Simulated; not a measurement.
Consider the ligand exchange at the Si–C bond: `OC(O)(F)[SiH3]` + `[OH][Al]([OH])[O][SiH3]` → `[OH][Al]([O][SiH3])[O][SiH3]` + `OC(O)F`.

Computed with an electronic-structure code on PBE0-D4/def2-TZVP structures; ΔE is electronic, products minus reactants. CBS: MP2 limit from def2 TZ/QZ plus the TZ coupled-cluster correction, frozen cores. This one scheme is used for every species. Functionals use def2-TZVPP. Each species was taken in one conformer, which may not be the lowest.

`OC(O)(F)[SiH3]`:

Cartesian coordinates in Å:
```
O 0.343 0.083 -1.569
C -0.412 0.196 -0.427
O -1.420 -0.763 -0.374
F -1.107 1.382 -0.454
Si 0.758 0.183 1.105
H -0.264 0.072 -2.323
H -1.003 -1.630 -0.408
H -0.064 0.475 2.303
H 1.834 1.188 0.939
H 1.334 -1.184 1.206
```

`[OH][Al]([OH])[O][SiH3]`:

```xyz
10

O    -0.112    0.999   -2.193
Al    0.581    0.846   -0.664
O     1.903    1.810   -0.250
O    -0.066   -0.266    0.410
Si   -0.997   -1.420    1.072
H     0.221    1.617   -2.841
H     2.334    1.764    0.602
H    -2.362   -0.893    1.340
H    -0.398   -1.864    2.358
H    -1.104   -2.594    0.165
```

`[OH][Al]([O][SiH3])[O][SiH3]`:

```xyz
13

O     1.278   -0.324   -2.330
Al    0.463   -0.035   -0.884
O     0.228   -1.309    0.168
Si    0.164   -2.727    0.957
O    -0.102    1.495   -0.500
Si   -0.809    2.720    0.299
H     1.441    0.365   -2.971
H    -0.683   -2.588    2.170
H     1.530   -3.146    1.370
H    -0.418   -3.780    0.083
H    -1.890    3.306   -0.537
H    -1.398    2.248    1.582
H     0.198    3.774    0.594
```

`OC(O)F`:

Z-matrix (Å, degrees):
```
C
O 1 1.368
F 1 1.359 2 110.7
O 1 1.380 2 113.2 3 -117.0
H 1 1.095 2 106.9 3 117.6
H 2 0.966 1 107.6 3 63.9
H 4 0.962 1 107.9 2 -60.7
```

```json
{"level": "PBE-D4", "ΔE (kcal/mol)": "-29.0", "difference from CCSD(T)/CBS": "4.7"}
{"level": "PBE0-D4", "ΔE (kcal/mol)": "-32.2", "difference from CCSD(T)/CBS": "1.5"}
{"level": "ωB97X-V", "ΔE (kcal/mol)": "-33.2", "difference from CCSD(T)/CBS": "0.5"}
{"level": "ωB97M-V", "ΔE (kcal/mol)": "-32.9", "difference from CCSD(T)/CBS": "0.8"}
{"level": "B2PLYP", "ΔE (kcal/mol)": "-34.8", "difference from CCSD(T)/CBS": "-1.1"}
{"level": "PBE", "ΔE (kcal/mol)": "-29.3", "difference from CCSD(T)/CBS": "4.4"}
{"level": "r2SCAN", "ΔE (kcal/mol)": "-32.8", "difference from CCSD(T)/CBS": "0.9"}
{"level": "PBE0", "ΔE (kcal/mol)": "-32.3", "difference from CCSD(T)/CBS": "1.4"}
{"level": "MP2/def2-TZVPP", "ΔE (kcal/mol)": "-35.2", "difference from CCSD(T)/CBS": "-1.5"}
{"level": "SCS-MP2/def2-TZVPP", "ΔE (kcal/mol)": "-36.2", "difference from CCSD(T)/CBS": "-2.5"}
{"level": "CCSD(T)/def2-TZVPP", "ΔE (kcal/mol)": "-34.5", "difference from CCSD(T)/CBS": "-0.8"}
{"level": "HF/def2-QZVPP", "ΔE (kcal/mol)": "-42.3", "difference from CCSD(T)/CBS": "-8.6"}
{"level": "SCS-MP2/def2-QZVPP", "ΔE (kcal/mol)": "-35.9", "difference from CCSD(T)/CBS": "-2.2"}
{"level": "HF/CBS(def2)", "ΔE (kcal/mol)": "-42.4", "difference from CCSD(T)/CBS": "-8.7"}
{"level": "MP2/CBS(def2)", "ΔE (kcal/mol)": "-34.4", "difference from CCSD(T)/CBS": "-0.7"}
{"level": "CCSD/CBS(def2)", "ΔE (kcal/mol)": "-34.9", "difference from CCSD(T)/CBS": "-1.2"}
{"level": "CCSD(T)/CBS", "ΔE (kcal/mol)": "-33.7", "difference from CCSD(T)/CBS": "0"}
```

Largest T1 diagnostic among the species: 0.013.

From PBE to PBE0 (25 % exact exchange), in def2-TZVPP and without D4, ΔE moves by −3.0 kcal/mol. In def2-TZVPP, CCSD(T) changes the Hartree–Fock value by +7.4 kcal/mol (the triples alone add +1.2 kcal/mol) and MP2 changes it by +6.7 kcal/mol.

CCSD(T)/CBS has its own doubt, a few kJ/mol and more with outer-core shells, so smaller differences from it don't rank the levels.

Wall-clock times of runs on species here (7 to 13 atoms): PBE-D4/def2-TZVPP single point (4 runs), 1.8 to 3.2 s each on 2 to 8 threads; wB97X-V/def2-TZVPP single point (4 runs), 5 to 9 s each on 2 to 8 threads; wB97M-V/def2-TZVPP single point (4 runs), 7.5 to 14 s each on 2 to 8 threads; MP2/def2-QZVPP single point (3 runs), 12 to 25 s each on 2 to 8 threads; CCSD(T)/def2-QZVPP single point, 27 s on one NVIDIA H100 GPU, with 2 threads; PBE0-D4/def2-TZVP vibrational analysis (2 runs), 60 s to 2.8 min each on 2 to 8 threads. They ran on various AMD EPYC and Arm Neoverse processors. The hosts and some GPUs were shared, and the program was a development build.
